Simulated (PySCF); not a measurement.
Two species compared at the same levels of theory.

First species: C₅H₆N₂O.
Cartesian coordinates in Å at the GFN2-xTB level; atoms count from 1:
```xyz
14
C5H6N2O angstrom
C     -2.2524    0.3328    0.3193
N     -0.8793   -0.0207    0.0996
C     -0.3885   -1.2345   -0.2422
C      0.9705   -1.0980   -0.3631
C      1.2158    0.2629   -0.0712
C      2.4802    0.9752   -0.0470
O      3.5596    0.4897   -0.2799
N      0.0677    0.8849    0.2046
H     -2.6216    0.9457   -0.5056
H     -2.8542   -0.5702    0.3965
H     -2.3342    0.9111    1.2395
H     -1.0275   -2.0852   -0.3684
H      1.6988   -1.8387   -0.6171
H      2.3646    2.0445    0.2130
```

Second species: C5H11NOSi2.
Atom-mapped SMILES: `[CH2:1]=[CH:2][CH2:3][C@H:4]([C:5]#[N:6])[SiH2:7][O:8][SiH3:9]` (hydrogens: H10, H11 on C1; H12 on C2; H13, H14 on C3; H15 on C4; H16, H17 on Si7; H18, H19, H20 on Si9)

Levels: PBE0/pcSseg-1 for dipole moment, HOMO energy, LUMO energy and HOMO–LUMO gap; GFN2-xTB for rotational constant A and rotational constant C. Geometries: GFN2-xTB. All species are isolated and taken at one optimised geometry, non-relativistic unless stated. Electronic properties by PySCF.

Dipoles, sizes and rotational constants follow the conformer. The torsions of the flexible species, by atom-mapped SMILES:
- `[CH3:1][n:2]1[cH:3][cH:4][c:5]([CH:6]=[O:7])[n:8]1`: C4–C5–C6–O7 0°
- `[CH2:1]=[CH:2][CH2:3][C@H:4]([C:5]#[N:6])[SiH2:7][O:8][SiH3:9]`: C1–C2–C3–C4 -121°, C2–C3–C4–C5 -63°, C3–C4–Si7–O8 178°, C4–Si7–O8–Si9 -42°

(1) Which of the two has the higher rotational constant A, and by how much?

(2) Which of the two has the higher LUMO energy, and by how much?

(3) Which has the higher HOMO energy?

(4) Which has the higher rotational constant C?

(5) Which of the two has the higher dipole moment, and by how much?

(6) Which has the higher HOMO–LUMO gap?

Results:

(1) The first: 6.796 GHz against 2.346 GHz, a difference of 4.450 GHz.

(2) The second: -0.09 eV against -1.29 eV, a difference of 1.20 eV.

(3) The first: -7.34 eV against -7.81 eV, a difference of 0.47 eV.

(4) The first: 1.119 GHz against 0.478 GHz, a difference of 0.641 GHz.

(5) The first: 5.59 D against 3.22 D, a difference of 2.37 D.

(6) The second: 7.72 eV against 6.05 eV, a difference of 1.67 eV.

On the first: The dipole matches unit charges of opposite sign 1.16 Å apart (1 e·Å = 4.8032 D).

On the second: In atomic units the dipole is 1.27 e·bohr (1 au = 2.5417 D). GFN2-xTB frequencies show an imaginary mode (24i cm⁻¹), so this geometry is no minimum at that level.

Of two timed runs behind this (PBE0/pcSseg-1 NMR shielding; inputs of 14 to 20 atoms), the shorter took 16 s of wall time and the longer 68 s, on one thread of Arm Neoverse V1 (where recorded). Some hosts were shared with other jobs, which can slow a run.
